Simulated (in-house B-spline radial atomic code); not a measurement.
Orbital energies and mean radii along the 43-electron series, configuration [Kr] 4d7. The effective charge is n√(-2ε), a non-relativistic measure. Computed with a B-spline radial code for spherical atoms: Dirac-Hartree-Fock, average of the configuration, finite nuclei.

```tsv
ion	Z	energy of 4p3/2 (Eh)	mean radius of 4p3/2 (bohr)	energy of 4d5/2 (Eh)	mean radius of 4d5/2 (bohr)	energy of 4s1/2 (Eh)	mean radius of 4s1/2 (bohr)	energy of 4d3/2 (Eh)	mean radius of 4d3/2 (bohr)	effective charge of 4p3/2
Fr44+	87	-95.254	0.34721	-85.237	0.34338	-108.55	0.32571	-86.812	0.33616	55.21
Ra45+	88	?	?	?	?	?	?	?	?	?
Ac46+	89	-102.61	0.33616	-92.062	0.33204	-117.2	0.31442	-93.839	0.32474	57.302
Th47+	90	-106.39	0.33088	-95.57	0.32665	-121.67	0.309	-97.455	0.31931	58.348
Pa48+	91	-110.24	0.32576	-99.142	0.32143	-126.25	0.30372	-101.14	0.31404	59.395
U49+	92	-114.16	0.32078	-102.78	0.31638	-130.92	0.29858	-104.89	0.30894	60.442
Np50+	93	-118.15	0.31594	-106.48	0.31148	-135.71	0.29355	-108.72	0.30399	61.489
Pu51+	94	-122.21	0.31124	-110.24	0.30673	-140.59	0.28867	-112.61	0.29919	62.537
Am52+	95	-126.34	0.30667	-114.07	0.30211	-145.59	0.28389	-116.57	0.29453	63.585
Cm53+	96	-130.54	0.30222	-117.96	0.29764	-150.7	0.27921	-120.6	0.29001	64.633
Bk54+	97	-134.82	0.29789	-121.92	0.29329	-155.92	0.27465	-124.7	0.28561	65.682
Cf55+	98	?	?	?	?	?	?	?	?	?
Es56+	99	-143.57	0.28956	-130.02	0.28497	-166.71	0.26583	-133.12	0.27718	67.781
Fm57+	100	-148.05	0.28556	-134.17	0.28098	-172.28	0.26156	-137.43	0.27314	68.831
Md58+	101	?	?	?	?	?	?	?	?	?
No59+	102	-157.24	0.27785	-142.66	0.27331	-183.79	0.25329	-146.26	0.26537	70.934
```

Question: Fill in the row of Ra45+.

Answer: energy of 4p3/2 (Eh): -98.898; mean radius of 4p3/2 (bohr): 0.3416; energy of 4d5/2 (Eh): -88.617; mean radius of 4d5/2 (bohr): 0.33761; energy of 4s1/2 (Eh): -112.82; mean radius of 4s1/2 (bohr): 0.31999; energy of 4d3/2 (Eh): -90.291; mean radius of 4d3/2 (bohr): 0.33036; effective charge of 4p3/2: 56.256.

Question: Fill in the row of Cf55+.

Answer: energy of 4p3/2 (Eh): -139.16; mean radius of 4p3/2 (bohr): 0.29367; energy of 4d5/2 (Eh): -125.94; mean radius of 4d5/2 (bohr): 0.28907; energy of 4s1/2 (Eh): -161.26; mean radius of 4s1/2 (bohr): 0.27019; energy of 4d3/2 (Eh): -128.87; mean radius of 4d3/2 (bohr): 0.28134; effective charge of 4p3/2: 66.731.

Question: Fill in the row of Md58+.

Answer: energy of 4p3/2 (Eh): -152.61; mean radius of 4p3/2 (bohr): 0.28166; energy of 4d5/2 (Eh): -138.38; mean radius of 4d5/2 (bohr): 0.27709; energy of 4s1/2 (Eh): -177.97; mean radius of 4s1/2 (bohr): 0.25738; energy of 4d3/2 (Eh): -141.81; mean radius of 4d3/2 (bohr): 0.2692; effective charge of 4p3/2: 69.882.

Question: How does the screening of 4p3/2 change?

Answer: Z less the effective charge goes from 31.79 at Z = 87 to 31.07 at Z = 102; as the effective charge is taken from the energy by the non-relativistic formula, relativistic binding enters this too.

Run times: 16 timed runs behind this took 0.45 to 1.1 s of wall time each (median 0.69 s), on one thread (processor not recorded).
